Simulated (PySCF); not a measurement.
# InMe2(nacnacH) ([CH3][In]1([CH3])[NH]C=CC=[NH]->1, C₅H₁₁InN₂): shieldings with and without spin–orbit coupling

Geometry:
| atom | x (Å) | y (Å) | z (Å) |
| --- | --- | --- | --- |
| In1 | 0.811 | 0.017 | 0.595 |
| C2 | 0.412 | 0.012 | 2.726 |
| H3 | -0.670 | 0.110 | 2.896 |
| H4 | 0.923 | 0.846 | 3.231 |
| H5 | 0.755 | -0.926 | 3.188 |
| C6 | 2.693 | 0.037 | -0.479 |
| H7 | 2.497 | -0.043 | -1.558 |
| H8 | 3.338 | -0.802 | -0.175 |
| H9 | 3.243 | 0.972 | -0.292 |
| N10 | -0.533 | 1.494 | -0.365 |
| C11 | -1.573 | 1.225 | -1.124 |
| C12 | -2.064 | -0.034 | -1.490 |
| C13 | -1.540 | -1.276 | -1.107 |
| N14 | -0.493 | -1.508 | -0.347 |
| H15 | -0.382 | 2.490 | -0.245 |
| H16 | -2.135 | 2.082 | -1.527 |
| H17 | -2.945 | -0.050 | -2.132 |
| H18 | -2.082 | -2.152 | -1.498 |
| H19 | -0.317 | -2.499 | -0.212 |

[PySCF 2.14.0: GIAO shieldings; PBE0/pcSseg-1 (x2c-TZVPall-2c with s functions decontracted on In), gas phase, finite nuclei, PBE0-D3(BJ)/def2-SVP geometry]

Equivalent atoms are averaged.

Isotropic shieldings, scalar-relativistic X2C:
```tsv
atoms	σ (ppm)
In1	2885
N10/N14	77.7
C2/C6	195.6
C11/C13	16.7
C12	90.8
H3/H4/H5/H7/H8/H9	31.57
H15/H19	25.66
H16/H18	23.92
H17	26.88
```

(1) Give the shieldings of the two-component calculation and the changes.

(2) How much does spin–orbit coupling lower the total energy, and what happens to the HOMO–LUMO gap?

Answers

(1) 
| atoms | place against the nearest atom past Zn | spin change | σ, full (ppm) |
| --- | --- | --- | --- |
| In1 | itself | +777 | 3662 |
| N10/N14 | bonded | 0.0 | 77.8 |
| C2/C6 | bonded | -3.9 | 191.7 |
| C11/C13 | 2 bonds away | +1.0 | 17.7 |
| C12 | 3 bonds away | -0.8 | 90.0 |
| H3/H4/H5/H7/H8/H9 | 2 bonds away | -0.06 | 31.51 |
| H15/H19 | 2 bonds away | -0.01 | 25.65 |
| H16/H18 | 3 bonds away | +0.04 | 23.96 |
| H17 | 4 bonds away | 0.00 | 26.88 |

Spin change: spin–orbit X2C less spin-free X2C; at a heavy nucleus it also holds the spin-dependent field terms, which shield all compounds of the element alike (a few ppm at F already). Among H and C the largest spin change is at C2/C6 (bonded): deshielded by 3.9 ppm, so its chemical shift rises against a spin-free estimate.

(2) With screened-nuclear spin–orbit coupling the energy falls by 19.7 eV, nearly all of it in the cores of the heavy atoms; the gap stays at 4.86 eV.

Timing: of two timed runs behind this (inputs of 19 atoms), the shorter needed 2.5 min of wall time and the longer 6.6 min, on one thread of Arm Neoverse V1. The hosts were shared with other jobs.
